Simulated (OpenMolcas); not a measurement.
# Cm5+: moving or changing the point charges

Cm5+ among 4 point charges of -1 e arranged as a tetrahedron (Td), 2.38 Å from the ion.

```yaml
Program: OpenMolcas 26.06
Method: CASSCF
Basis: ANO-RCC-VDZP [8s7p5d3f1g]
Scalar_Hamiltonian: DKH2, point nucleus
Active_space: 5 electrons in 7 orbitals (5f)
State_averaging: 2S+1 = 6 odd, 21 roots; 2S+1 = 4 odd, 148 roots kept (CI in the orbitals of an earlier block, 108 in the spin-orbit step); 2S+1 = 2 odd, 150 roots kept (CI in the orbitals of an earlier block, 41 in the spin-orbit step)
Spin-orbit_coupling: RASSI with atomic mean-field integrals over the reference wave functions
```

Runs around this geometry, states (labels of Td). Energies in cm-1 above the lowest state or level, χT in cm3 K/mol; under a threefold ground state the first gap can be a small split of the lowest multiplet, not the spin-orbit step.

```tsv
R (Å)	Ground state	First state of that spin	First gap with spin-orbit (degeneracies)	Width of lowest J	χT at 300 K
2.38	6T1	6T2 3.3	32.4 (4, 2)	32	0.182
2.54	6T2	6T1 1.0	23.4 (4, 2)	23	0.182
2.82	6T2	6T1 3.4	13.8 (4, 2)	14	0.182
```

The ground state changes within this set.

High states are left out of the spin-orbit mixing, so the order of close 5f levels may be wrong. Point charges carry no covalency, so the field is a model and not that of real ligands. A group larger than the point group allows holds several states that coincide in this model. No measured value stands beside these numbers.

Timing: 3 timed runs behind this needed 88 s to 1.7 min of wall time each, on one thread of Arm Neoverse V1 (where recorded). Launch command: `OMP_NUM_THREADS=1 MOLCAS_MEM=2252 MOLCAS_PROJECT=a pymolcas a.inp > a.log`. Some hosts were shared, so the times are rough.
